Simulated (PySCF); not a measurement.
C$_{2}$H$_{6}$Se, triplet, at the geometry of the source list (a higher spin typed on purpose: for a closed-shell molecule this is an excited state).

Input for PySCF:
```python
from pyscf import gto, scf, mcscf
import numpy

mol = gto.M(
    atom='''
C     1.45450000   -0.06250000    0.01160000
Se    0.03300000    0.35300000   -1.25680000
C    -1.45580000    0.06700000   -0.02670000
H     1.39700000   -1.11560000    0.28790000
H     2.40710000    0.13950000   -0.47260000
H     1.33780000    0.56920000    0.89230000
H    -1.35510000   -0.91720000    0.42240000
H    -2.37750000    0.12630000   -0.59740000
H    -1.44090000    0.84020000    0.73940000
''',
    basis='sto-3g',
    spin=2,
    verbose=4,
)

mf = scf.ROHF(mol)
mf.kernel()
mc = mcscf.CASCI(mf, 3, 2)
mc.fix_spin_(ss=2.0)
mc.kernel()
occ = numpy.linalg.eigvalsh(mc.fcisolver.make_rdm1(mc.ci, mc.ncas, mc.nelecas))[::-1]
ss = mc.fcisolver.spin_square(mc.ci, mc.ncas, mc.nelecas)[0]
print('natural occupations', occ.round(4), ' <S^2>', round(ss, 4))
```

Problem. What total energy does CASCI(2,3)/STO-3G give?

Solution. -2451.6123 Eh

Problem. Estimate the SCF-reference dipole moment that CASCI(2,3)/STO-3G returns for this input.

Solution. 0.25 D

Problem. Give the nuclear repulsion energy at the level CASCI(2,3)/STO-3G.

Solution. 186.4582 Eh

The total energy and dipole moment belong to the state on which the SCF converged, which isn't the lowest: an earlier SCF cycle passed through a slightly lower energy.
